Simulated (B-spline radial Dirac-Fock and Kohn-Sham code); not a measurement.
## 5d5/2 photoionisation of Es³⁺ near threshold

System: Es³⁺ in the configuration [Rn] 5f10. The computed 5d5/2 threshold is 170.6 eV; without correlation, outer thresholds are uncertain by 1 to 2 eV. With an open shell the threshold is an average over the terms of the final ion.

Method: a relativistic central-field model (Hartree-Slater potential of the initial state, Latter tail, multipole expansion of the photon field, Dirac-Fock thresholds). Computed with a radial finite-basis atomic code. Interchannel coupling and autoionising resonances are not included, so magnitudes near threshold are approximate.

Question: How do σ and β run from threshold to 400 eV kinetic energy?

Answer: The cross section has a minimum of 0.16 Mb near 164 eV kinetic energy, a Cooper minimum, where a dipole matrix element changes sign; it needs a radial node in the bound orbital. It is largest at the lowest energy, 1.38 Mb. β ranges from -0.67 (at 204.6 eV) to 1.71.

| kinetic energy (eV) | σ (Mb) | β |
| --- | --- | --- |
| 1.5 | 1.38 | 0.05 |
| 1.9 | 1.37 | 0.11 |
| 2.3 | 1.36 | 0.19 |
| 2.9 | 1.35 | 0.27 |
| 3.7 | 1.33 | 0.36 |
| 4.6 | 1.31 | 0.46 |
| 5.7 | 1.28 | 0.57 |
| 7.2 | 1.25 | 0.70 |
| 9.0 | 1.20 | 0.84 |
| 11.2 | 1.15 | 0.98 |
| 14.0 | 1.08 | 1.13 |
| 17.5 | 1.00 | 1.29 |
| 21.9 | 0.896 | 1.44 |
| 27.4 | 0.781 | 1.57 |
| 34.2 | 0.660 | 1.67 |
| 42.8 | 0.540 | 1.71 |
| 53.5 | 0.427 | 1.65 |
| 66.9 | 0.329 | 1.43 |
| 83.7 | 0.253 | 1.00 |
| 104.7 | 0.200 | 0.38 |
| 130.9 | 0.170 | -0.27 |
| 163.6 | 0.159 | -0.65 |
| 204.6 | 0.159 | -0.67 |
| 255.8 | 0.163 | -0.46 |
| 319.9 | 0.164 | -0.15 |
| 400.0 | 0.161 | 0.17 |
